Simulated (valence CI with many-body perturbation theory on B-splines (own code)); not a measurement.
**Fr LVI: calculated level list**

Level of theory: configuration interaction combined with many-body perturbation theory (CI+MBPT): four valence electrons over a frozen Dirac-Fock core [Ar] 3d10, a basis of 11 s, 11 p, 9 d, 7 f, 5 g, 2 h, 1 i functions for each j, with the one-electron correlation potential Σ1 (screened to all orders), the two-electron term Σ2, the three-electron term Σ3, Breit, model QED; selected single and double excitations, second order for the rest (own B-spline code, finite nucleus).

The last digits are not significant, and no measured levels were compared; by estimate large intervals hold to a few tenths of a per cent, small ones and those within an open d or f shell to about a per cent.

Levels 1 to 45 of 72, with energies above the lowest level, (4s^2 4p1/2^2) J=0. "Leading %" is the weight of the configuration and term that name the level; weights of strongly mixed levels are sums over their largest components and can fall short. In the jj column 3d3/2^4 stands for four electrons in 3d with j = 3/2.

```
No.  Configuration  Term  J  E (× 10³ cm⁻¹)  Leading %      g                   Leading jj
  1        4s2 4p2    3P  0            0.00         68                4s^2 4p1/2^2 (100 %)
  2        4s2 4p2    3P  1          1808.3        100  1.494     4s^2 4p1/2 4p3/2 (100 %)
  3        4s2 4p2    1D  2          1851.5         65  1.167      4s^2 4p1/2 4p3/2 (99 %)
  4         4s 4p3   3P°  2          2870.5         47  1.529      4s 4p1/2^2 4p3/2 (98 %)
  5         4s 4p3   3D°  1          3018.5         32  1.098      4s 4p1/2^2 4p3/2 (94 %)
  6      4s2 4p 4d   3F°  2          3418.2         75  0.756      4s^2 4p1/2 4d3/2 (99 %)
  7      4s2 4p 4d   3D°  1          3611.2         50  0.846      4s^2 4p1/2 4d3/2 (94 %)
  8        4s2 4p2    3P  2          3693.2         64  1.318          4s^2 4p3/2^2 (99 %)
  9        4s2 4p2    1S  0          3786.7         68                 4s^2 4p3/2^2 (99 %)
 10      4s2 4p 4d   3P°  2          3900.7         46  1.291      4s^2 4p1/2 4d5/2 (97 %)
 11      4s2 4p 4d   3F°  3          3910.1         51  1.111      4s^2 4p1/2 4d5/2 (98 %)
 12      4s 4p2 4d    3D  1          4492.8         45  0.450      4s 4p1/2^2 4d3/2 (99 %)
 13      4s 4p2 4d    3D  2          4532.1         30  1.131      4s 4p1/2^2 4d3/2 (97 %)
 14         4s 4p3   3D°  2          4639.1         49  1.547      4s 4p1/2 4p3/2^2 (97 %)
 15         4s 4p3   3D°  3          4730.0         97  1.320      4s 4p1/2 4p3/2^2 (97 %)
 16         4s 4p3   3P°  0          4788.0         95             4s 4p1/2 4p3/2^2 (95 %)
 17         4s 4p3   3P°  1          4865.5         43  1.296      4s 4p1/2 4p3/2^2 (95 %)
 18         4s 4p3   1D°  2          4881.1         70  1.084      4s 4p1/2 4p3/2^2 (92 %)
 19         4s 4p3   3S°  1          4895.9         36  1.347      4s 4p1/2 4p3/2^2 (98 %)
 20      4s 4p2 4d    3D  3          4948.9         35  1.345      4s 4p1/2^2 4d5/2 (97 %)
 21      4s 4p2 4d    3F  2          5030.3         27  1.031      4s 4p1/2^2 4d5/2 (96 %)
 22      4s2 4p 4d   3D°  2          5390.6         49  1.050      4s^2 4p3/2 4d3/2 (91 %)
 23      4s2 4p 4d   3F°  3          5408.8         46  1.088      4s^2 4p3/2 4d3/2 (96 %)
 24      4s2 4p 4d   3P°  1          5409.8         55  1.106      4s^2 4p3/2 4d3/2 (95 %)
 25      4s2 4p 4d   3P°  0          5410.4         95             4s^2 4p3/2 4d3/2 (95 %)
 26      4s2 4p 4f    3G  3          5642.0         71  0.819      4s^2 4p1/2 4f5/2 (98 %)
 27      4s2 4p 4d   3F°  4          5672.1         99  1.243      4s^2 4p3/2 4d5/2 (99 %)
 28      4s2 4p 4f    3F  2          5703.8         46  0.876      4s^2 4p1/2 4f5/2 (97 %)
 29      4s2 4p 4d   3P°  2          5723.4         44  1.237      4s^2 4p3/2 4d5/2 (96 %)
 30      4s2 4p 4f    3D  3          5795.9         51  1.196      4s^2 4p1/2 4f7/2 (97 %)
 31      4s2 4p 4f    3G  4          5798.1         42  1.081      4s^2 4p1/2 4f7/2 (98 %)
 32      4s2 4p 4d   3D°  3          5850.7         61  1.202      4s^2 4p3/2 4d5/2 (96 %)
 33      4s2 4p 4d   1P°  1          5883.3         63  1.070      4s^2 4p3/2 4d5/2 (97 %)
 34            4p4    3P  2          5936.8         59  1.302       4p1/2^2 4p3/2^2 (87 %)
 35            4p4    1S  0          6018.0         56              4p1/2^2 4p3/2^2 (87 %)
 36      4s 4p2 4d    5D  0          6209.3         82         4s 4p1/2 4p3/2 4d3/2 (96 %)
 37      4s 4p2 4d    5D  1          6211.4         52  1.137  4s 4p1/2 4p3/2 4d3/2 (99 %)
 38      4s 4p2 4d    5F  2          6216.8         44  1.086  4s 4p1/2 4p3/2 4d3/2 (95 %)
 39      4s 4p2 4d    5F  3          6245.8         43  1.136  4s 4p1/2 4p3/2 4d3/2 (96 %)
 40      4s 4p2 4d    3G  4          6330.7         31  1.166  4s 4p1/2 4p3/2 4d3/2 (94 %)
 41      4s 4p2 4d    3F  2          6402.0         64  0.917  4s 4p1/2 4p3/2 4d3/2 (92 %)
 42      4s 4p2 4d    3D  3          6435.8         31  1.273  4s 4p1/2 4p3/2 4d3/2 (92 %)
 43      4s 4p2 4d    3P  1          6442.4         23  1.428  4s 4p1/2 4p3/2 4d3/2 (97 %)
 44      4s 4p2 4d    3D  2          6449.6         29  1.387  4s 4p1/2 4p3/2 4d3/2 (93 %)
 45      4s 4p2 4d    3D  1          6466.4         39  1.087  4s 4p1/2 4p3/2 4d3/2 (96 %)
```

The ionisation energy to 4s2 4p 2P°_1/2 of the next ion comes out as 3558.5 eV (NIST: 3556 ± 5 eV (theoretical)). All 72 levels together are meant to be complete up to 7095.5 × 10³ cm⁻¹.

Timing: the run behind this took 3.3 min (wall time) on one thread of Arm Neoverse V1. The host was shared with other jobs, which can slow a run.
